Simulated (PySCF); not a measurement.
This PySCF input asks for the NMR shieldings of `CCO[C@@H]1O[Si@@H](F)O[SiH2]1`, C3H9FO3Si2; the geometry comes from GFN2-xTB.

```python
import basis_set_exchange as bse
import numpy as np
from pyscf import gto, dft
from pyscf.prop import nmr

atoms = """
C     2.851185    0.156121   -0.529536
C     1.644314   -0.655873   -0.093591
O     0.641959    0.236950    0.380027
C    -0.539559   -0.370425    0.780301
O    -1.181882   -1.014732   -0.314754
Si   -2.321311   -0.167530   -1.082822
F    -3.609654   -1.097429   -1.215106
O    -2.639947    1.028130   -0.014155
Si   -1.687180    1.091841    1.309229
H     2.575280    0.825658   -1.339057
H     3.640423   -0.509055   -0.869004
H     3.216819    0.751129    0.302681
H     1.245017   -1.239921   -0.931606
H     1.913639   -1.350872    0.716071
H    -0.338204   -1.171282    1.507896
H    -1.968162    0.389940   -2.359970
H    -0.946385    2.337246    1.272150
H    -2.505111    0.766422    2.469588
"""
names = dict.fromkeys(["C", "O", "Si", "F", "H"], "pcSseg-1")
basis = {el: gto.basis.parse(bse.get_basis(n, elements=[el], fmt="nwchem")) for el, n in names.items()}
mol = gto.M(atom=atoms, basis=basis, charge=0, verbose=0)
mf = dft.RKS(mol, xc="PBE0")
mf.grids.level = 2
mf.grids.alignment = dft.numint.BLKSIZE   # the property module wants whole blocks of grid points
mf.conv_tol = 1e-9
mf.kernel()

calc = nmr.RKS(mf)   # GIAO
C = mf.mo_coeff
Co = C[:, mf.mo_occ > 0]
resp = mf.gen_response(singlet=True, hermi=2)
def vind(x):   # induced exchange potential for any number of trial vectors
    d = np.einsum("pi,xij,qj->xpq", C, 2 * x.reshape(-1, C.shape[1], Co.shape[1]), Co, optimize=True)
    return np.einsum("xpq,pi,qj->xij", resp(d - d.transpose(0, 2, 1)), C, Co, optimize=True).ravel()
mo1, _ = nmr.rhf.solve_mo1(calc, with_cphf=vind)
sigma = calc.kernel(mo1)
for i, s in enumerate(sigma):   # ppm
    print("%2d %-2s %9.2f" % (i, mol.atom_pure_symbol(i), np.trace(s) / 3))
```

Task: What are the results?

Result: 
```
 0 C     169.49
 1 C     118.58
 2 O     226.54
 3 C      85.83
 4 O     221.63
 5 Si    391.81
 6 F     312.92
 7 O     273.07
 8 Si    363.63
 9 H      30.36
10 H      30.64
11 H      30.28
12 H      27.26
13 H      28.38
14 H      26.37
15 H      27.11
16 H      26.88
17 H      26.63
```

These numbers come from an equivalent density-fitted implementation of the same equations, which agrees with the script to about 0.01 ppm for H and up to a few tenths of a ppm for heavy atoms, so last digits may differ.

Task: Turn these shieldings into chemical shifts. Scale: TMS for 13C (186.93 ppm) and 29Si (349.16 ppm) and 1H (31.72 ppm); 17O (336.08 ppm) vs H2O; 19F (170.95 ppm) vs CFCl3 (reference shieldings calculated alike).

Result: Averaging equivalent atoms: C 3: 101.1; C 1: 68.3; C 0: 17.4; O 4: 114.5; O 2: 109.5; O 7: 63.0; Si 8: -14.5; Si 5: -42.7; F 6: -142.0; H 14: 5.34; H 17: 5.09; H 16: 4.84; H 15: 4.61; H 12: 4.46; H 13: 3.34; H 9/10/11: 1.29 ppm. Unscaled 19F shifts against computed CFCl3 carry errors that often reach 10 to 50 ppm. Experimental scales use liquid or dissolved standards, which lie at an offset from isolated H2O (liquid H2O: subtract about 36 ppm).

Size and cost of the density-fitted run: 212 basis functions, 92 s wall time on 1 thread of an Arm Neoverse N1, shared host; peak memory 0.95 GiB.
